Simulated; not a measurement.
Results of a calculation; reference values are marked as such.
Spin polarisation of the 7p4 shell in Lv. Start: [Rn] 5f14 6d10 7s2 7p(up 2, down 2); electrons of 7p are moved from spin down to spin up, other shells keep equal spins. Level of theory: scalar-relativistic Kohn-Sham, PBE, spin-polarised, spherical densities, finite nucleus; Fermi nuclear charge, rms radius of each element as measured or else 0.836 A^(1/3) + 0.57 fm (a radial shooting solver on a logarithmic mesh with Libxc functionals).

moment (Bohr magnetons)  E - E(0) (eV)  e(7p up) (eV)  e(7p down) (eV)  7s down minus up (eV)  6d down minus up (eV)  6p down minus up (eV)
0                                0.000         -5.201           -5.201                 0.000                 0.000                  0.000
0.5                             -0.034         -5.331           -5.058                  0.182                  0.057                  0.015
1                               -0.137         -5.450           -4.902                  0.365                  0.113                  0.029
1.5                             -0.308         -5.556           -4.734                  0.549                  0.171                  0.044
2                               -0.547         -5.651           -4.555                  0.734                  0.228                  0.059

At moment 2 the spin-polarisation energy is -0.547 eV and the 7p exchange splitting 1.096 eV, that is 0.548 eV per Bohr magneton; E = -I m^2/4 would give I = 0.547 eV.

Run times: 5 timed runs behind this needed 0.49 s of wall time each, on one thread (processor not recorded).
